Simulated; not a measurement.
A nudged elastic band was laid between two geometries of AlH3O3 + H2 (9 atoms, charge 0, multiplicity 1).

Computed with RKS PBE0-D4/def2-SVP.

| Property | Result |
| --- | --- |
| movable images | 7 |
| climbing image | yes |
| spring | 5.0 eV/Å² |
| optimiser | quadratic models (default) |
| start path | through a guess of the saddle point |
| force threshold | 0.05 eV/Å |
| iteration limit | 60 |
| end points | relaxed |

Initial state:

```xyz
9
Properties=species:S:1:pos:R:3
Al 0.126 -0.394 -0.089
O 1.112 0.395 -1.235
O 0.742 -0.796 1.442
O -1.404 -0.965 -0.555
H -0.328 1.816 0.154
H -0.792 1.601 0.724
H 0.847 0.499 -2.151
H 1.641 -0.617 1.719
H -1.944 -1.538 -0.009
```

Final state:

```xyz
9
Properties=species:S:1:pos:R:3
Al -0.158 0.036 0.535
O 0.652 0.820 -1.114
O 0.965 -1.003 1.311
O -1.176 -0.771 -0.638
H 0.418 1.743 -1.277
H -0.683 1.348 1.269
H 0.047 0.263 -1.658
H 1.442 -0.772 2.108
H -1.507 -1.664 -0.537
```

Problem. What changes between the two ends?

Solution. Bonds broken: H5–H6. Bonds formed: Al1–H6, O2–H5. AlH3O3 + H2 becomes AlH5O3.

Problem. Give the energies along the band, and the barrier.

Solution. The forces met the threshold. The highest image is number 4 of 0 to 8, 18.2 kcal/mol above the first end and 17.5 kcal/mol above the last; the last end lies 0.7 kcal/mol above the first. A vibrational analysis at the climbing image gives one clearly imaginary mode, 1137i cm⁻¹: a first-order saddle point. The orbitals stay closed-shell, which can raise the energy where a bond breaks towards radicals; this wasn't checked here.

```json
{"image": "0", "path coordinate (Å)": "0.00", "energy (kcal/mol)": "0.0", "H5–H6 (Å)": "0.77", "Al1–H6 (Å)": "2.34", "O2–H5 (Å)": "2.45"}
{"image": "1", "path coordinate (Å)": "0.33", "energy (kcal/mol)": "0.5", "H5–H6 (Å)": "0.77", "Al1–H6 (Å)": "2.31", "O2–H5 (Å)": "2.24"}
{"image": "2", "path coordinate (Å)": "0.66", "energy (kcal/mol)": "3.0", "H5–H6 (Å)": "0.78", "Al1–H6 (Å)": "2.15", "O2–H5 (Å)": "1.93"}
{"image": "3", "path coordinate (Å)": "0.99", "energy (kcal/mol)": "10.5", "H5–H6 (Å)": "0.84", "Al1–H6 (Å)": "1.94", "O2–H5 (Å)": "1.59"}
{"image": "4", "path coordinate (Å)": "1.32", "energy (kcal/mol)": "18.2", "H5–H6 (Å)": "1.06", "Al1–H6 (Å)": "1.78", "O2–H5 (Å)": "1.24"}
{"image": "5", "path coordinate (Å)": "1.78", "energy (kcal/mol)": "8.8", "H5–H6 (Å)": "1.60", "Al1–H6 (Å)": "1.64", "O2–H5 (Å)": "1.00"}
{"image": "6", "path coordinate (Å)": "2.25", "energy (kcal/mol)": "4.0", "H5–H6 (Å)": "2.12", "Al1–H6 (Å)": "1.61", "O2–H5 (Å)": "0.97"}
{"image": "7", "path coordinate (Å)": "2.71", "energy (kcal/mol)": "1.7", "H5–H6 (Å)": "2.51", "Al1–H6 (Å)": "1.60", "O2–H5 (Å)": "0.97"}
{"image": "8", "path coordinate (Å)": "3.18", "energy (kcal/mol)": "0.7", "H5–H6 (Å)": "2.80", "Al1–H6 (Å)": "1.59", "O2–H5 (Å)": "0.97"}
```

Problem. What is the geometry of the highest image?

Solution. 
```xyz
9
Properties=species:S:1:pos:R:3
Al -0.095 -0.190 0.220
O 0.820 0.759 -1.075
O 0.777 -0.950 1.463
O -1.424 -0.965 -0.507
H 0.133 1.501 -0.360
H -0.457 1.524 0.522
H 0.535 0.694 -1.996
H 1.580 -0.641 1.881
H -1.869 -1.732 -0.148
```

Problem. What are the harmonic wavenumbers there?

Solution. 1137i, 157, 208, 223, 263, 320, 389, 504, 537, 581, 681, 726, 824, 956, 1034, 1402, 1750, 1929, 3870, 4000, 4009 cm⁻¹.

Run time: 2.7 min on 2 threads of Arm Neoverse V2, with other jobs on the host, peak memory 0.17 GiB.
